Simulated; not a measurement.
Consider the formal hydrolysis of the Si–N bond: `C[SiH2][SiH](N)Cl` + H₂O → `C[SiH2][SiH](O)Cl` + NH₃.

Program: an electronic-structure code. Geometries: PBE0-D4/def2-TZVP. ΔE: electronic, gas phase. CCSD(T)/CBS adds triple-zeta CCSD(T) − MP2 to the extrapolated MP2 energy (def2 sets, frozen cores). This one scheme is used for every species. Functionals use def2-TZVPP. One conformer a species, not always the lowest.

(1) Is it downhill or uphill in electronic energy at CCSD(T)/CBS, and by how much? (An estimate is asked.)

(2) What do these levels give: PBE-D4, r2SCAN-D4, B97M-V, CAM-B3LYP-D4, HF/def2-TZVPP, CCSD/CBS(def2)? (Best estimate.)

Largest T1 diagnostic among the species: 0.011.

Answers

(1) The program gave: Downhill: ΔE = -36.1 kJ/mol.

(2) Computed: PBE-D4 -34.8, r2SCAN-D4 -39.7, B97M-V -43.1, CAM-B3LYP-D4 -40.5, HF/def2-TZVPP -46.6, CCSD/CBS(def2) -37.1 kJ/mol.

The D4 term adds +3.3 kJ/mol with B3LYP and +1.8 kJ/mol with PBE0; it sums over pairs of atoms, weighted by their polarisabilities, and B3LYP, whose exchange is more repulsive, gets the larger term. Leaving LDA and LC-ωPBE aside and taking each functional with its dispersion term where it has one, the values, not all of them listed here, spread over 9.7 kJ/mol, from B97M-V to revPBE-D4. LDA lies +3.7 kJ/mol from PBE without D4. In def2-TZVPP, CCSD(T) changes the Hartree–Fock value by +7.9 kJ/mol (the triples alone add +1.0 kJ/mol) and MP2 changes it by +8.9 kJ/mol.

B3LYP here is the variant with VWN-RPA as its local correlation; programs differ in this.

Wall times of runs on species here (3 to 13 atoms): revPBE-D4/def2-TZVPP single point (4 runs), 0.2 to 2.5 s each; CAM-B3LYP-D4/def2-TZVPP single point (4 runs), 0.25 to 5.5 s each; B97M-V/def2-TZVPP single point (4 runs), 0.55 to 12 s each; CCSD(T)/def2-TZVPP single point (4 runs), 0.3 s to 4.3 min each. They ran on 2 to 4 threads of various AMD EPYC and Arm Neoverse processors (where recorded). Some hosts were shared with other jobs. The program was a development build.
